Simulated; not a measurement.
All-electron atom: Hs13+ in [Rn] 5f9.

Method: scalar-relativistic Kohn-Sham, OLYP, spin-polarised, spherical densities, finite nucleus; open shells are filled with parallel spins first (spin-orbit coupling, left out, can overturn this in heavy ions); Fermi nuclear charge, rms radius 5.97 fm (estimated from 0.836 A^(1/3) + 0.57 fm); computed with a radial shooting solver on a logarithmic mesh with Libxc functionals.

Energy parts (eV):
part                       energy
total                 -1156079.26
kinetic                1485126.82
electron-nucleus      -3016669.47
Hartree                 392845.89
exchange-correlation    -17382.50

Orbitals (lengths in bohr, moments of r in powers of bohr):
orbital  occ.  eigenvalue (eV)      <r>
1s down     1        -174356.6  0.01051
1s up       1        -174356.6  0.01051
2s up       1        -35082.69  0.04409
2s down     1        -35082.60  0.04409
2p up       3        -27096.18  0.04359
2p down     3        -27096.09  0.04359
3s up       1        -9494.230   0.1147
3s down     1        -9492.833   0.1147
3p up       3        -7350.491   0.1231
3p down     3        -7348.949   0.1231
3d up       5        -5945.178   0.1132
3d down     5        -5943.915   0.1132
4s up       1        -2833.536   0.2447
4s down     1        -2832.574   0.2447
4p up       3        -2137.665   0.2717
4p down     3        -2136.819   0.2717
4d up       5        -1602.133   0.2804
4d down     5        -1601.167   0.2803
4f up       7        -1090.353   0.2671
4f down     7        -1088.927   0.2671
5s up       1        -890.2437   0.4849
5s down     1        -886.3560   0.4843
5p up       3        -658.8033   0.5542
5p down     3        -654.1780   0.5535
5d up       5        -464.0438   0.6214
5d down     5        -459.1475   0.6213
6s up       1        -327.5531   0.9476
6s down     1        -324.1548   0.9527
5f up       7        -280.9934   0.7245
5f down     2        -276.2655   0.7273
6p up       3        -255.3858    1.109
6p down     3        -253.1571    1.116

The highest occupied level is 6p down at -253.16 eV. The density falls to 0.001 e/bohr^3 at r = 2.32 bohr.

Timing: the calculation behind this took 0.35 s (wall time) on one thread (processor not recorded).
